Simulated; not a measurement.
All-electron atom: Cs VIII in [Kr] 4d10 5s2.

All-electron calculation, scalar-relativistic Kohn-Sham, PW91, spin-polarised, spherical densities, finite nucleus; Fermi nuclear charge, rms radius 4.8041 fm. Program: a radial shooting solver on a logarithmic mesh with Libxc functionals.

Energy parts (hartree):
part                       energy
total                  -7776.1269
kinetic                 8193.0338
electron-nucleus      -18656.2549
Hartree                 2877.3085
exchange-correlation    -190.2143

Orbitals (lengths in bohr, moments of r in powers of bohr; r(max) is where P^2 peaks):
orbital  occ.  eigenvalue (hartree)   r(max)      <r^4>      <r>      <r^2>
1s          2             -1319.068  0.01678  2.245e-06  0.02611  0.0009251
2s          2             -209.7491  0.09488  0.0003776   0.1121    0.01483
2p          6             -188.5295  0.07617  0.0002741  0.09819    0.01177
3s          2             -46.24113   0.2725    0.01582   0.2990     0.1021
3p          6             -39.41007   0.2665    0.01656   0.2969     0.1022
3d         10             -29.37739   0.2203    0.01413   0.2734    0.08830
4s          2             -11.36828   0.6417     0.4265   0.6926     0.5411
4p          6              -9.17546   0.6716     0.5657   0.7355     0.6148
4d         10              -5.97106   0.7172     0.9885   0.8220     0.7822
5s          2              -3.85320    1.449      9.868    1.545      2.658

The highest occupied level is 5s at -104.85 eV. The electron density at the nucleus is 3.066e+05 e/bohr^3 (large components only). For comparison, the ionisation energy in NIST's Atomic Spectra Database is 110 eV (semi-empirical). In exact Kohn-Sham theory the highest level is minus the ionisation energy, but local and semilocal functionals leave it too shallow, through self-interaction and a potential that decays too fast; potentials with the right tail come closer.

Cost: the run behind this needed 0.34 s of wall time on one thread (processor not recorded).
